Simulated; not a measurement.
Cost and result up the ladder for Cu(C2H4)(OH) (C2H5CuO) (9 atoms). Total charge 0; singlet. Geometry: PBE0-D4/def2-SVP.

```
atom    x (Å)    y (Å)    z (Å)
 Cu1   0.1341   0.3346  -0.8001
  C2  -0.0214   0.2452   1.2075
  C3  -0.5625  -0.8885   0.6425
  H4   1.0009   0.2516   1.6006
  H5  -0.6534   1.0916   1.4977
  H6  -1.6403  -0.9762   0.4671
  H7   0.0135  -1.8173   0.5695
  O8   0.4323   0.9978  -2.4170
  H9   1.2969   0.7611  -2.7679
```

The program on 4 threads of Arm Neoverse N1 on a shared host. Times are rough, and most runs start from the orbitals of an earlier one. ωB97M-V/def2-TZVP serves as the yardstick here, not as an exact answer. Differences are given only for rows in sets of like size (and for xTB, whose basis is part of the method), since another set adds its own error. Binding counts from free atoms at the same level (Cu doublet, C triplet, H doublet, O triplet; other spins of the atoms weren't run), without zero-point energy or a counterpoise term.

B3LYP takes the VWN-RPA correlation. HSE06 is defined as in plane-wave codes, on full-range PBE exchange. Correlated methods freeze 12 core orbitals.

Correlated methods converge slowly with the basis.

| level | functions | wall time | binding energy per atom (eV) | difference from ωB97M-V/def2-TZVP (eV) | remarks |
| --- | --- | --- | --- | --- | --- |
| LDA (SPW92)/def2-TZVP | 168 | 1.4 s | 4.36 | 0.61 | – |
| PBE-D4/def2-SVP | 98 | 1.6 s | 3.92 | – | – |
| PBE0-D4/def2-SVP | 98 | 2 s | 3.77 | – | – |
| PBE-D4/def2-TZVP | 168 | 2.4 s | 3.86 | 0.12 | – |
| revPBE-D4/def2-TZVP | 168 | 2.4 s | 3.75 | 0.01 | – |
| MP2/def2-TZVP | 168 | 3 s | 3.72 | -0.02 | test for broken spin undecided |
| B3LYP-D4/def2-TZVP | 168 | 3.3 s | 3.73 | -0.02 | – |
| PBE0-D4/def2-TZVP | 168 | 3.4 s | 3.73 | -0.01 | – |
| HSE06-D4/def2-TZVP | 168 | 3.6 s | 3.74 | -0.01 | – |
| CAM-B3LYP-D4/def2-TZVP | 168 | 3.8 s | 3.75 | 0.00 | – |
| r2SCAN-D4/def2-TZVP (with forces) | 168 | 6 s | 3.80 | 0.05 | – |
| r2SCAN0-D4/def2-TZVP | 168 | 6 s | 3.68 | -0.06 | – |
| ωB97M-V/def2-TZVP | 168 | 11 s | 3.75 | 0.00 | – |
| CCSD(T)/def2-TZVPP | 227 | 9.9 min | 3.68 | -0.07 | test for broken spin undecided |
